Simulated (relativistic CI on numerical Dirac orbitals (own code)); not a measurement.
Computed by Dirac-Coulomb-Breit CI, separate exchange-only KLI orbitals for each configuration, a model potential for QED, unscaled Slater integrals (own radial code, finite nucleus).

The strongest absorption lines from the ground level of an ion, among the configurations computed and to levels below about 26500 eV (vacuum wavelength in Å, gf): 0.5685 (0.86), 0.5881 (0.87), 0.5883 (1.4), 0.5884 (1.8), 0.6199 (0.67), 0.7514 (4.1), 0.7523 (1.3), 2.1987 (0.57).

(1) Which ion is it?
A. Pb74+
B. Ac81+
C. Cm88+
D. Cm86+

Answers

(1) C. Cm88+ has 8 electrons and the ground level 2s2 2p4 3P_2; the strongest line goes to 2s2 2p3 3d 3D°_3. The pattern of lines fixes the number of electrons, and along that sequence the line energies rise steadily with the charge (about as its square where n changes within one kind of shell, about linearly where n is kept but much faster in heavy ions where fine structure, which grows about as Z⁴, sets the gap, and irregularly where shells cross), which fixes Z. Configurations outside the model, such as inner-shell arrays, can give stronger lines. At this charge energies of transitions that change n are usually good to better than 1 %, and those within a shell (Δn = 0) to a few per cent.

LS names give the leading component of a level, which can be under half, so a name can repeat, a term be missing and a line seem to break the LS rules.

The run behind this took 1.7 s of wall time on one thread (processor not recorded).
